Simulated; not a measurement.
Reactions of `S[SiH2][GeH3]`.

Gas-phase electronic energies from the program, PBE0-D4/def2-TZVP geometries. CCSD(T)/CBS adds triple-zeta CCSD(T) − MP2 to the extrapolated MP2 energy (def2 sets, frozen cores). This one scheme is used for every species, atoms too. Functionals use def2-TZVPP. No spin–orbit coupling; open shells (•) take unrestricted orbitals. Spin–orbit coupling would lower the free atoms: a little for S, Si; clearly for Ge. Bonds to Br, Ge are less sure, by a few kJ/mol each and by 10 to 20 or more in all where they break to atoms, as the def2 sets lack core-valence functions. Scalar relativity is left out up to krypton. One conformer a species, not always the lowest. Close contacts that the SMILES don't draw, and that count in the energies: Br···B 2.28 Å in `BC(C)Br`.

```tsv
reaction	ωB97M-V (kJ/mol)	CCSD/CBS(def2) (kJ/mol)
`S[SiH2][GeH3]` → Ge• + 6 H• + S• + Si•	2481	2469
`S[SiH2][GeH3]` + `C[SiH](C)O[SiH3]` → `C[SiH](C)[GeH3]` + `[SiH3]O[SiH2]S`	3	3
`S[SiH2][GeH3]` + H₂S → `[SH][GeH3]` + `[SiH3]S`	-26	-24
`S[SiH2][GeH3]` + `BC(C)Br` → `BC(C)[SiH2]S` + `[GeH3][Br]`	-102	-98
`S[SiH2][GeH3]` + `CC#CS` → `CC#C[S][GeH3]` + `[SiH3]S`	-32	-31
`S[SiH2][GeH3]` + `F[Si](F)([SiH3])Cl` → `[SiH3][SiH2]S` + `F[Si](F)(Cl)[GeH3]`	1	2
`S[SiH2][GeH3]` + `O=COCS` → `O=COC[SiH2]S` + `[SH][GeH3]`	-61	-60
`S[SiH2][GeH3]` + `C#C` → `C#C[SiH2][GeH3]` + H₂S	20	19
`S[SiH2][GeH3]` + CH₃SH → `CS[SiH2][GeH3]` + H₂S	-1	-1
`S[SiH2][GeH3]` + `OCF` → `OC(F)[SiH2]S` + GeH₄	29	40
```

Question: Give the CCSD(T)/CBS values in the same order. (Estimate.)

Answer: Computed: 2496, 2, -23, -93, -31, 2, -59, 19, -3, 37 kJ/mol.

Largest T1 diagnostic: 0.015, for `O=COCS`.

Wall times of runs on species here (3 to 15 atoms): PBE0-D4/def2-TZVPP single point (24 runs), 0.25 to 8.5 s each on 2 to 4 threads, plus one NVIDIA H100 GPU for 3 of the runs; PBE0-D4/def2-TZVP vibrational analysis (18 runs), 2.9 s to 4.4 min each on 2 to 4 threads. They ran on various AMD EPYC, Arm Neoverse and Intel Xeon processors (where recorded). Some hosts and some GPUs were shared with other jobs. The program was a development build.
